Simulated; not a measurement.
An input meant for Sn12O20F12H6²⁺ (started as a model of: [(RSn)12O14(OH)6]2+, R = F) (charge 2, singlet; with a point charge).

```yaml
crystal:
  periodic: [false, false, false]
  atoms:
    - {symbol: Sn, position_ang: [0.178526, 1.835995, 2.863344]}
    - {symbol: Sn, position_ang: [1.836854, 2.862610, 0.178579]}
    - {symbol: Sn, position_ang: [2.862490, 0.177213, 1.836415]}
    - {symbol: Sn, position_ang: [0.221766, 1.937916, -2.551463]}
    - {symbol: Sn, position_ang: [1.937032, -2.552187, 0.220725]}
    - {symbol: Sn, position_ang: [-2.551564, 0.221725, 1.938002]}
    - {symbol: Sn, position_ang: [-0.221824, -1.937916, 2.551484]}
    - {symbol: Sn, position_ang: [-1.937081, 2.552178, -0.220663]}
    - {symbol: Sn, position_ang: [2.551537, -0.221725, -1.937943]}
    - {symbol: Sn, position_ang: [-0.178527, -1.835994, -2.863370]}
    - {symbol: Sn, position_ang: [-1.836860, -2.862617, -0.178590]}
    - {symbol: Sn, position_ang: [-2.862484, -0.177200, -1.836413]}
    - {symbol: O, position_ang: [1.119444, 1.119327, 1.119519]}
    - {symbol: O, position_ang: [-0.780439, -0.030152, 3.040464]}
    - {symbol: O, position_ang: [-1.585646, 2.077622, 1.739376]}
    - {symbol: O, position_ang: [-0.029531, 3.040745, -0.780156]}
    - {symbol: O, position_ang: [2.077383, 1.738446, -1.585868]}
    - {symbol: O, position_ang: [1.738142, -1.586669, 2.076739]}
    - {symbol: O, position_ang: [3.039734, -0.780977, -0.030345]}
    - {symbol: O, position_ang: [0.830447, 0.030145, -3.040430]}
    - {symbol: O, position_ang: [0.780447, 0.030145, -3.040430]}
    - {symbol: O, position_ang: [0.029462, -3.040795, 0.780148]}
    - {symbol: O, position_ang: [1.585667, -2.077632, -1.739323]}
    - {symbol: O, position_ang: [-2.077397, -1.738415, 1.585878]}
    - {symbol: O, position_ang: [-3.039684, 0.780951, 0.030384]}
    - {symbol: O, position_ang: [-1.119407, -1.119344, -1.119556]}
    - {symbol: O, position_ang: [1.008237, 3.552347, 1.981178]}
    - {symbol: O, position_ang: [1.980516, 1.006159, 3.552794]}
    - {symbol: O, position_ang: [3.552880, 1.979673, 1.007694]}
    - {symbol: O, position_ang: [-1.008298, -3.552355, -1.981228]}
    - {symbol: O, position_ang: [-1.980495, -1.006148, -3.552804]}
    - {symbol: O, position_ang: [-3.552846, -1.979644, -1.007657]}
    - {symbol: F, position_ang: [-0.347849, 2.650355, 4.507404]}
    - {symbol: F, position_ang: [2.650776, 4.506189, -0.349965]}
    - {symbol: F, position_ang: [4.506866, -0.350000, 2.649626]}
    - {symbol: F, position_ang: [0.336921, 3.065275, -4.071684]}
    - {symbol: F, position_ang: [3.065038, -4.071988, 0.335236]}
    - {symbol: F, position_ang: [-4.071725, 0.338017, 3.065326]}
    - {symbol: F, position_ang: [-0.337064, -3.065327, 4.071667]}
    - {symbol: F, position_ang: [-3.065151, 4.071937, -0.335051]}
    - {symbol: F, position_ang: [4.071723, -0.337845, -3.065247]}
    - {symbol: F, position_ang: [0.347949, -2.650315, -4.507417]}
    - {symbol: F, position_ang: [-2.650837, -4.506169, 0.349966]}
    - {symbol: F, position_ang: [-4.506865, 0.349934, -2.649666]}
    - {symbol: H, position_ang: [1.035779, 4.456546, 2.343931]}
    - {symbol: H, position_ang: [2.343426, 1.033696, 4.456949]}
    - {symbol: H, position_ang: [4.457329, 2.341818, 1.034809]}
    - {symbol: H, position_ang: [-1.035598, -4.456604, -2.343863]}
    - {symbol: H, position_ang: [-2.343291, -1.033471, -4.457004]}
    - {symbol: H, position_ang: [-4.457208, -2.342025, -1.035202]}
basis:
  gaussian: {orbitals: def2-SVP, fitting: {mean_field: def2-universal-jkfit}, nuclear_model: gaussian, point_charges: [{charge: 1.00, position_ang: [7.714, 0.082, -0.987]}]}
total_charge: 2
hamiltonian: {xc: {name: wB97}}
scf: {omitted_lower_state_checks: [starts]}
output: {forces: true}
```

```sh
$ dft run in.yaml --threads 11 --pin off --events-out ev --progress --plain --max-ram 174080MiB --backend cuda --devices 0, --max-vram 75GiB
```

Output, abridged:

```
Functional definition: wB97
  name "wB97"
  cite "Chai & Head-Gordon, J. Chem. Phys. 128, 084106 (2008) doi:10.1063/1.2834918"
  cite "Becke, J. Chem. Phys. 107, 8554 (1997) doi:10.1063/1.475007"
  parameter omega = 0.4/bohr
  parameter cx1 = 1.13116
  parameter cx2 = -2.74915
  parameter cx3 = 12.0900
  parameter cx4 = -5.71642
  parameter css1 = -2.55352
  parameter css2 = 11.8926
  parameter css3 = -26.9452
  parameter css4 = 17.0927
  parameter cos1 = 3.99051
  parameter cos2 = -17.0066
  parameter cos3 = 1.07292
  parameter cos4 = 8.88211
  # The coefficients of nought are those of the uniform gas.
  exchange = spin_sum(e_x_unif_sr(omega)*poly(b97_u_x, 1, cx1, cx2, cx3, cx4)) + exact_x_lr(omega)
  correlation = spin_sum(e_c_pw_same_spin*poly(b97_u_same, 1, css1, css2, css3, css4))
      + integral(e_c_pw_opposite_spin*poly(b97_u_opposite, 1, cos1, cos2, cos3, cos4))
these checks for a lower state are left out or cut short: starts
5188 factors; integrals over basis functions are off by at most 1.5e-1 eV
5188 factors; integrals over basis functions are off by at most 6.4e-7 eV
mean field evaluation 1: about -129076.0557 eV, gradient 2.8e2 eV
mean field evaluation 2: about -126942.5033 eV, gradient 9.4e2 eV
mean field evaluation 4: about -128802.7397 eV, gradient 3.3e2 eV
mean field evaluation 8: about -129220.7666 eV, gradient 3.3e0 eV
mean field evaluation 16: about -129220.9831 eV, gradient 1.1e-2 eV
mean field -129220.98312269 eV, -4748.7835406305 hartree, gradient 7.3e-5 eV, S^2 0.000000; 0 other end points of the search recorded, 0 dependent functions left out
the calculation of the forces begins
reference -129220.98309280 eV, -4748.7835395323 hartree; 268, 268 occupied and 522, 522 virtual orbitals, 5188 factors
Total energy: -129220.98309280 eV, -4748.7835395323 hartree
Atom 0 force    -0.631079     0.229784     0.319616 eV/Å
Atom 1 force    -0.774652     0.354990    -0.254697 eV/Å
Atom 2 force    -0.738301    -0.100795     0.357453 eV/Å
Atom 3 force    -0.312247    -0.161386    -1.598739 eV/Å
Atom 4 force    -0.595626    -0.327348     0.058623 eV/Å
Atom 5 force    -0.430643     0.072973     0.387889 eV/Å
Atom 6 force    -0.381931    -0.146080     0.442624 eV/Å
Atom 7 force     0.089465    -0.242675    -0.846606 eV/Å
Atom 8 force     0.724842    -0.680825     6.304991 eV/Å
Atom 9 force     3.236603     0.291969    -1.520119 eV/Å
Atom 10 force    -0.393882    -0.348418     0.253043 eV/Å
Atom 11 force    -0.056209     0.464191     0.437957 eV/Å
Atom 12 force     0.494181     0.009032     0.044691 eV/Å
Atom 13 force     0.126219    -0.142940    -0.275453 eV/Å
Atom 14 force     0.102150    -0.249775    -0.069166 eV/Å
Atom 15 force     0.608059     0.069656    -0.781858 eV/Å
Atom 16 force     1.369971     0.491814     0.331813 eV/Å
Atom 17 force     0.186589     0.072510    -0.426555 eV/Å
Atom 18 force     0.153584     0.237539    -0.729423 eV/Å
Atom 19 force 355993.985503    -3.142116  -226.495309 eV/Å
Atom 20 force -356001.530193     1.840298   225.392388 eV/Å
Atom 21 force     0.298190     0.283452    -0.038066 eV/Å
Atom 22 force     0.931797    -0.922386     0.809806 eV/Å
Atom 23 force     0.347515     0.081630    -0.093668 eV/Å
Atom 24 force     0.129121    -0.135468    -0.170814 eV/Å
Atom 25 force     0.480629    -0.041866    -0.471522 eV/Å
Atom 26 force     0.154360    -0.048722    -0.021353 eV/Å
Atom 27 force     0.257598    -0.067805    -0.063934 eV/Å
Atom 28 force     0.596175    -0.107153    -0.084970 eV/Å
Atom 29 force     0.242380     1.056646    -1.075794 eV/Å
Atom 30 force     0.581552     0.435569    -0.163415 eV/Å
Atom 31 force     0.111079     0.126772    -0.127268 eV/Å
Atom 32 force     0.133157    -0.107416    -0.187158 eV/Å
Atom 33 force     0.107759    -0.200247     0.062670 eV/Å
Atom 34 force     0.127709     0.048247    -0.221930 eV/Å
Atom 35 force     0.050546    -0.169301     0.572041 eV/Å
Atom 36 force    -0.009398     0.257665    -0.024503 eV/Å
Atom 37 force     0.257067    -0.042529    -0.164117 eV/Å
Atom 38 force     0.082230     0.192728    -0.272682 eV/Å
Atom 39 force     0.063059    -0.041668     0.095903 eV/Å
Atom 40 force    -0.256831     0.082770     0.233775 eV/Å
Atom 41 force    -0.304526     0.329594     0.340907 eV/Å
Atom 42 force     0.144060     0.212883    -0.085394 eV/Å
Atom 43 force     0.171461     0.036174    -0.044343 eV/Å
Atom 44 force    -0.028700    -0.096350    -0.030877 eV/Å
Atom 45 force    -0.082379     0.003350    -0.087496 eV/Å
Atom 46 force    -0.402663     0.064284     0.139535 eV/Å
Atom 47 force    -0.010810     0.198360    -0.067567 eV/Å
Atom 48 force     0.108759     0.043532     0.022234 eV/Å
Atom 49 force     0.082252     0.030702    -0.007401 eV/Å
Dipole moment:    -0.881003    -0.147978    -0.179462 e Å
Checks for a lower state left out: starts
```

In this input one atom was put on top of another. Self-consistency was reached. The result belongs to that input, not to the species as meant.

In the def2 sets Sn takes a core potential; there is no spin–orbit coupling.

Time and hardware: the run behind this (50 atoms in its input) took 15 s on one NVIDIA H100 GPU, with 11 threads of AMD EPYC 7R13. The host was shared, and the program was a development build.
